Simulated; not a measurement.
Reactions of `[NH2][SbH2]`.

Isolated molecules relaxed with PBE0-D4/def2-TZVP; ΔE leaves out vibrations. CBS: MP2 limit from def2 TZ/QZ plus the TZ coupled-cluster correction, frozen cores. This one scheme is used for every species, atoms too. DFT in def2-TZVPP. Open shells (•) are unrestricted, without spin–orbit coupling. Elements past krypton have def2 core potentials. Bonds to Ge, Sb are less sure, by a few kJ/mol each and by 10 to 20 or more in all where they break to atoms, as the def2 sets lack core-valence functions. Scalar relativity is left out up to krypton. One conformer a species, not always the lowest. Close contacts that the SMILES don't draw, and that count in the energies: Si···N 2.37 Å in `NC1NC[SiH2]1`; Si···N 2.31 Å in `C1NC[SiH2]1`.

| reaction | B2PLYP (eV) |
| --- | --- |
| `[NH2][SbH2]` + `NC1NC[SiH2]1` → `[NH2][SbH][NH2]` + `C1NC[SiH2]1` | -0.62 |
| `[NH2][SbH2]` + `[OH][GeH]([SiH3])[SH]` → `[NH2][SbH][SH]` + `[OH][GeH2][SiH3]` | 0.05 |
| `[NH2][SbH2]` → 4 H• + N• + Sb• | 16.08 |
| `[NH2][SbH2]` + `CO[SiH](F)S[SiH2]Cl` → `C[O][SbH][NH2]` + `F[SiH2]S[SiH2]Cl` | 0.89 |
| `[NH2][SbH2]` + `OC[SiH2]O` → `[NH2][SbH][OH]` + `C[SiH2]O` | -1.45 |
| `[NH2][SbH2]` + `N[SiH](O)F` → `N[SiH](F)[O][SbH2]` + NH₃ | -0.35 |

(1) Give the CCSD(T)/CBS values in the same order. (An estimate is asked.)

Largest T1 diagnostic: 0.014, for `[NH2][SbH][OH]`.

Answers

(1) Computed: -0.64, 0.02, 16.34, 0.88, -1.49, -0.39 eV.

Wall-clock times of runs on species here (4 to 13 atoms): PBE0-D4/def2-TZVPP single point (16 runs), 0.46 to 8.5 s each on 2 to 4 threads, plus one NVIDIA H100 GPU for one of the runs; PBE0-D4/def2-TZVP vibrational analysis (12 runs), 7.5 s to 3.9 min each on 2 to 4 threads. They ran on various AMD EPYC, Arm Neoverse and Intel Xeon processors (where recorded). Some hosts and some GPUs were shared, so the times are rough. The program was a development build.
